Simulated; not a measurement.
Os, configuration [Xe] 4f14 5d4 6s2 5f2 (not the ground configuration). Method: Dirac Kohn-Sham, BP86, spin-unpolarised, spherical densities, finite nucleus; open shells are shared between the two j in proportion to 2j + 1; Fermi nuclear charge, rms radius 5.4126 fm; computed with a radial shooting solver on a logarithmic mesh with Libxc functionals.

X-ray form factor f0, the Fourier transform of the density (f0(0) = 76):

sin(theta)/lambda (1/angstrom),f0 (electrons)
0.05,73.298
0.1,70.758
0.15,67.544
0.2,63.966
0.25,60.392
0.3,56.963
0.4,50.662
0.5,45.129
0.6,40.337
0.8,32.601
1,26.724
1.25,21.463
1.5,18.056
2,14.237

Run time: the run behind this took 0.2 s of wall time on one thread (processor not recorded).
